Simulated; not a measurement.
The numbers below are computed, except where a source is named.
Ge II, configuration [Ar] 3d8 4s2 4p1 4d2 (not the ground configuration).

Level of theory: scalar-relativistic Kohn-Sham, exchange-only PBE, spin-polarised, spherical densities, point nucleus; open shells are filled with parallel spins first (a radial shooting solver on a logarithmic mesh with Libxc functionals).

Energy parts (eV):
| part | energy |
|---|---|
| total | -56973.439 |
| kinetic | 58046.551 |
| electron-nucleus | -136306.091 |
| Hartree | 23369.377 |
| exchange | -2083.276 |

Orbitals (lengths in bohr, moments of r in powers of bohr; r(max) is where P^2 peaks):
orbital  occ.  eigenvalue (eV)       <r^4>   r(max)
1s up       1        -11003.32  0.00002276  0.03073
1s down     1        -11003.25  0.00002275  0.03073
2s up       1        -1415.692    0.004697   0.1761
2s down     1        -1413.734    0.004680   0.1760
2p up       3        -1242.361    0.003447   0.1412
2p down     3        -1240.862    0.003431   0.1412
3s up       1        -207.5863      0.2991   0.5385
3s down     1        -204.2509      0.3020   0.5391
3p up       3        -154.2816      0.3685   0.5373
3p down     3        -150.9717      0.3733   0.5382
3d up       5         -66.9416      0.6730   0.4881
3d down     3         -63.5432      0.6920   0.4905
4s up       1         -30.5946       19.76    1.548
4s down     1         -27.7601       19.48    1.535
4p up       1         -19.5299       39.78    1.771
4p down     0         -16.5586       40.79    1.752
5s up       0          -7.0367       827.8    4.121
4d up       2          -6.2693       354.4    2.744
5p up       0          -4.7338        1964    5.110

The highest occupied level is 4d up at -6.269 eV. The configuration is held as typed, so some empty levels lie below it. Spin moment in Bohr magnetons: 5. The density falls to 0.001 e/bohr^3 at r = 4.75 bohr.

The run behind this took 0.18 s (wall time) on one thread (processor not recorded).
